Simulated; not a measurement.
Reactions of GeH4OSi, SMILES `[O]1[SiH2][GeH2]1`.

Program: an electronic-structure code. Geometries: PBE0-D4/def2-TZVP. ΔE: electronic, gas phase. CBS: MP2 limit from def2 TZ/QZ plus the TZ coupled-cluster correction, frozen cores. This one scheme is used for every species, atoms too. DFT in def2-TZVPP. B3LYP here is the variant with VWN-RPA as its local correlation; programs differ in this. No spin–orbit coupling; open shells (•) take unrestricted orbitals. Spin–orbit coupling would lower the free atoms: a little for O, Si; clearly for Ge. Elements past krypton have def2 core potentials. Bonds to Ge, Te are less sure, by a few kJ/mol each and by 10 to 20 or more in all where they break to atoms, as the def2 sets lack core-valence functions. Scalar relativity is left out up to krypton. One conformer a species, not always the lowest.

```tsv
reaction	B3LYP-D4 (kcal/mol)	PBE-D4 (kcal/mol)	r2SCAN-D4 (kcal/mol)
`[O]1[SiH2][GeH2]1` → `[SiH3][O][GeH]`	-19.6	-11.9	-11.2
`[O]1[SiH2][GeH2]1` + `OB([SiH3])OCF` → `F[CH2][GeH]1[O][SiH2]1` + `OB(O)[SiH3]`	-4.6	-5.7	-4.3
`[O]1[SiH2][GeH2]1` + `Cl/C=C/CCl` → `Cl[SiH]1[O][GeH2]1` + `C=CCCl`	-38.8	-37.1	-39.2
`[O]1[SiH2][GeH2]1` + `NB1N=C1O` → `[NH2][GeH]1[O][SiH2]1` + `OC1=NB1`	19.9	20.5	19.8
`[O]1[SiH2][GeH2]1` + `C[Te][SiH2][SiH3]` → `[CH3][GeH]1[O][SiH2]1` + `[SiH3][SiH2][TeH]`	-6.9	-6.9	-7.8
`[O]1[SiH2][GeH2]1` → Ge• + 4 H• + O• + Si•	493.5	498.5	500.6
```

(1) Give the CCSD(T)/CBS values in the same order. (An estimate is asked.)

Largest T1 diagnostic: 0.014, for `[O]1[SiH2][GeH2]1`.

Answers

(1) The program gave: -15.5, -5.5, -39.8, 17.8, -7.1, 501.5 kcal/mol.

Wall-clock times of runs on species here (6 to 12 atoms): PBE-D4/def2-TZVPP single point (14 runs), 1.2 to 3.8 s each; B3LYP-D4/def2-TZVPP single point (14 runs), 1.6 to 7 s each; PBE0-D4/def2-TZVP relaxation (14 runs), 13 s to 1.9 min each; PBE0-D4/def2-TZVP vibrational analysis (10 runs), 36 s to 3.1 min each. They ran on 2 to 4 threads of various AMD EPYC, Arm Neoverse and Intel Xeon processors (where recorded). Some hosts were shared with other jobs. The program was a development build.
